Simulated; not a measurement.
The numbers below are computed, except where a source is named.
The thorium ion Th+ inside a hard spherical wall (all orbitals vanish at R), configuration held at [Rn] 6d1 7s2 and not refilled when levels cross. Code: a radial shooting solver on a logarithmic mesh with Libxc functionals. Model: scalar-relativistic Kohn-Sham, PBEsol, spin-unpolarised, spherical densities, point nucleus. Eigenvalues in eV, with the zero of energy where the potential of the charges vanishes at infinity; a dash marks a level that is unbound or too diffuse for the functional's potential to be trusted. A positive occupied level is held by the wall or, in an anion where self-interaction has pushed it up, behind a barrier. The pressure on the wall is -dE/dV.

R (bohr)  E (hartree)  kinetic (hartree)    e(6s)    e(6p)    e(7s)   e(6d)  e(7p, empty)  e(7d, empty)  pressure (GPa)
free      -26440.8204          30855.010  -53.413  -30.640  -10.143  -9.557        -5.895             -               0
15        -26440.8204          30855.010  -53.413  -30.640  -10.143  -9.557        -5.894        -2.113        < 0.0001
8         -26440.8142          30855.073  -53.190  -30.427   -9.940  -9.371        -5.322         0.822           0.300
7         -26440.7976          30855.204  -52.810  -30.069   -9.536  -9.044        -4.456         3.204            1.39
2.5       -26428.4628          30903.965  -17.216   10.793   101.37  50.309        137.35        187.48            8800
2         -26406.3658          30979.797   26.309   67.015   238.82  126.46        293.93        363.50           44800
1.5       -26322.5185          31241.165   184.50   259.35   633.67  354.93        725.28        822.05          338000

Cost: 7 timed runs behind this needed 0.18 to 0.21 s of wall time each (median 0.18 s), on one thread (processor not recorded).
